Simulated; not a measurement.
A set of 12 reactions (hydrolysis), with CCSD(T)/CBS values in kJ/mol:

```tsv
reaction	ΔE
`N[SiH2][SiH2]CO` + H₂O → `OC[SiH2][SiH2]O` + NH₃	-41.2
`[SH][Ge]([Cl])([Cl])[Cl]` + H₂O → `[OH][Ge]([Cl])([Cl])[Cl]` + H₂S	14.7
`BCB(C)F` + H₂O → `CB(O)F` + `BC`	-121.8
`CC1(F)[SiH2]S1` + H₂O → `OC1(F)[SiH2]S1` + CH₄	30.1
`O=C=NBCl` + H₂O → `OBCl` + `N=C=O`	-34.5
`COB(Br)OC` + H₂O → `COB(O)Br` + CH₃OH	8.3
`C=C(F)B[SiH3]` + H₂O → `C=C(F)BO` + SiH₄	-160.0
`C=C(F)B[SiH3]` + H₂O → `C=C(O)B[SiH3]` + H–F	-14.3
`CC[Si]C` + H₂O → `C[Si]O` + `CC`	-148.2
`CC(C)=CBr` + H₂O → `C/C(O)=C/Br` + CH₄	11.6
`[CH3][GeH2][CH2]N` + H₂O → `N[CH2][GeH2][OH]` + CH₄	-42.2
`C=C([SiH3])SS` + H₂O → `C=C(O)SS` + SiH₄	64.7
```

Gas-phase electronic energies from the program, PBE0-D4/def2-TZVP geometries. CBS: MP2 limit from def2 TZ/QZ plus the TZ coupled-cluster correction, frozen cores. This one scheme is used for every species. DFT in def2-TZVPP. B3LYP here is the variant with VWN-RPA as its local correlation; programs differ in this. For Br, Ge outer-core shells are correlated without core-valence functions, which leaves a few kJ/mol of doubt a bond. Scalar relativity is left out up to krypton. One conformer a species, not always the lowest.

(1) Give the mean, mean absolute and largest difference (level minus CCSD(T)/CBS, kJ/mol) for: r2SCAN-D4, B3LYP-D4, ωB97X-V, ωB97M-V, PBE, r2SCAN, B3LYP, MP2/def2-TZVPP, CCSD(T)/def2-TZVPP, HF/def2-QZVPP, MP2/def2-QZVPP, SCS-MP2/def2-QZVPP, HF/CBS(def2), MP2/CBS(def2). (An estimate is asked.)

The largest T1 diagnostic in the set is 0.018, for `N=C=O` (customary mark 0.02).

CCSD(T)/CBS is a level of theory with its own doubt, and the functionals carry their triple-zeta basis error, so these figures describe this set and don't rank the functionals.

Answers

(1) The program gave:
| level | mean | mean absolute | largest |
| --- | --- | --- | --- |
| r2SCAN-D4 | -8.0 | 8.5 | -21.6 |
| B3LYP-D4 | -6.6 | 7.3 | -15.7 |
| ωB97X-V | -7.1 | 8.2 | -18.0 |
| ωB97M-V | -6.2 | 7.2 | -13.0 |
| PBE | -7.3 | 8.1 | -28.9 |
| r2SCAN | -9.0 | 9.5 | -23.3 |
| B3LYP | -11.4 | 12.8 | -26.4 |
| MP2/def2-TZVPP | -2.0 | 2.3 | -8.3 |
| CCSD(T)/def2-TZVPP | -3.7 | 3.7 | -7.3 |
| HF/def2-QZVPP | -12.9 | 15.9 | -24.1 |
| MP2/def2-QZVPP | 0.2 | 2.6 | -5.6 |
| SCS-MP2/def2-QZVPP | -2.7 | 3.0 | -8.1 |
| HF/CBS(def2) | -12.9 | 15.9 | -24.0 |
| MP2/CBS(def2) | 1.7 | 3.2 | 6.9 |

Wall times of runs on species here (2 to 14 atoms): PBE0-D4/def2-TZVPP single point (33 runs), 0.15 to 7.5 s each on 2 to 4 threads, plus one NVIDIA H100 GPU for one of the runs; B97M-V/def2-TZVPP single point (26 runs), 0.45 to 15 s each on 2 to 4 threads, plus one NVIDIA H100 GPU for one of the runs; MP2/def2-QZVPP single point (21 runs), 8 to 75 s each on 2 to 4 threads, plus one NVIDIA H100 GPU for one of the runs; CCSD(T)/def2-TZVPP single point (33 runs), 0.25 s to 7.5 min each on 2 to 4 threads, plus one NVIDIA H100 GPU for one of the runs. They ran on various AMD EPYC, Arm Neoverse and Intel Xeon processors (where recorded). Some hosts and some GPUs were shared, and the program was a development build.
